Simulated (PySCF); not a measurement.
## 19F chemical shifts

- coordinates at the GFN2-xTB level
- shielding tensors at PBE0/pcSseg-1 (GIAO)
- code: PySCF
- one conformer, one averaged value for each set of equivalent atoms, in vacuum, relativity neglected

Shieldings were converted by a linear fit to measured shifts: 19F: δ = 146.13 − 0.903σ +14.6 on sp3 carbon (rms 6.0 ppm, 223 shifts, 7.0 ppm with the 5 outliers that the fit left out vs CFCl3, solution or neat liquid). Occasional misses reach two or three times the rms, and more in compound classes unlike the fitted ones.

Q: Give the 19F shifts of `N#C[C@@]1(F)C(F)=C1CF`, `FC(F)(F)[SiH2]CS[SiH2][SiH3]`, `FC(F)(F)OC[SiH2]O[SiH3]`.

A: 
| compound | environment | δ (ppm) |
| --- | --- | --- |
| [N:1]#[C:2][C@@:3]1([F:4])[C:5]([F:6])=[C:7]1[CH2:8][F:9] | F4: fluorine on an sp3 carbon | -127.9 |
| [N:1]#[C:2][C@@:3]1([F:4])[C:5]([F:6])=[C:7]1[CH2:8][F:9] | F6: vinylic fluorine | -135.0 |
| [N:1]#[C:2][C@@:3]1([F:4])[C:5]([F:6])=[C:7]1[CH2:8][F:9] | F9: fluorine on an sp3 carbon | -229.7 |
| FC(F)(F)[SiH2]CS[SiH2][SiH3] | fluorine of a CF3 group (×3) | -58.9 |
| FC(F)(F)OC[SiH2]O[SiH3] | fluorine of an OCF3 group (×3) | -60.5 |

Q: Order these by 19F shift, lowest first.
A. C=C=CCF
B. O=CO[SiH2]CF
C. FC(F)(F)SC([SiH3])([SiH3])[SiH3]
D. C[SiH](C)n1nc(F)cc1[SiH3]
E. FC(F)(F)[SiH2]CS[SiH2][SiH3]

A: B (-279.4 ppm, fluorine on an sp3 carbon), A (-208.3 ppm, fluorine on an sp3 carbon), D (-135.9 ppm, aryl fluorine), E (-58.9 ppm, fluorine of a CF3 group), C (-33.7 ppm, fluorine of an SCF3 group).

Cost: 8 timed runs behind this (PBE0/pcSseg-1 NMR shielding; inputs of 10 to 21 atoms) took 6.4 s to 2.5 min of wall time each (median 42 s), on one thread of various Arm Neoverse and Intel Xeon processors (where recorded). Some hosts were shared with other jobs, which can slow a run.
